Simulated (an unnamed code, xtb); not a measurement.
One start relaxed at several levels (xtb for GFN2-xTB, else the unnamed code in def2-TZVP; the unnamed code runs unrestricted): H6NSi3, drawn as [NH][SiH2][SiH]=[SiH2].

```xyz
10

Si    -0.7213     0.5378     0.0076
Si     0.6345    -1.1753     0.4689
N     -0.3100    -2.5030     1.2072
Si     0.0310     2.2173    -0.8413
H     -2.1555     0.4465     0.3184
H      1.6763    -0.7329     1.4073
H      1.2620    -1.6496    -0.7735
H     -1.0254    -2.7912     0.5029
H     -0.8577     3.3481    -1.1474
H      1.4661     2.3022    -1.1500
```
Charge 0, spin multiplicity 2.

Bonds are judged by distance (1.2 times the sum of covalent radii, 1.32 for bridging hydrogen, 1.5 where pieces are held stiffly; atoms across a flat four-ring of two O, N, S or halogen bridges, and doubly bridged s-block atoms, are not joined).

The multiplicity alone is fixed; the levels may sit in different spatial states.

| level | first stationary point | lowering from it (kcal/mol) | final structure | point group | N–Si bonds (Å) | Si–Si bonds (Å) | N–H bonds (Å) | lowest mode (cm⁻¹) | rough cost (core-s, shared machine) |
|---|---|---|---|---|---|---|---|---|---|
| GFN2-xTB | minimum | 0.0 | same bonds | C1 | 1.630 | 2.232 to 2.457 | 1.008 | 30 | - |
| B3LYP (VWN5)-D3(BJ) | minimum | 0.0 | (withheld) | C1 | (withheld) | (withheld) | (withheld) | 99 | 900 |

### Question
Estimate the withheld B3LYP (VWN5)-D3(BJ) entries.

### Answer

- B3LYP (VWN5)-D3(BJ), final structure: [SiH2][Si@H]1N[SiH2]1
- B3LYP (VWN5)-D3(BJ), N–Si bonds (Å): 1.729 to 1.740
- B3LYP (VWN5)-D3(BJ), Si–Si bonds (Å): 2.263 to 2.311
- B3LYP (VWN5)-D3(BJ), N–H bonds (Å): 1.006

GFN2-xTB: Another start of this set ends 42.9 kcal/mol lower at this level ([SiH3]N1[SiH][SiH2]1; C1).
GFN2-xTB: This xTB method has no spin polarisation; the multiplicity only sets the occupations.
B3LYP (VWN5)-D3(BJ): Another start of this set ends 24.6 kcal/mol lower at this level (N1[SiH2][SiH][SiH2]1; Cs).
B3LYP (VWN5)-D3(BJ): At the end point <S²> = 0.76.
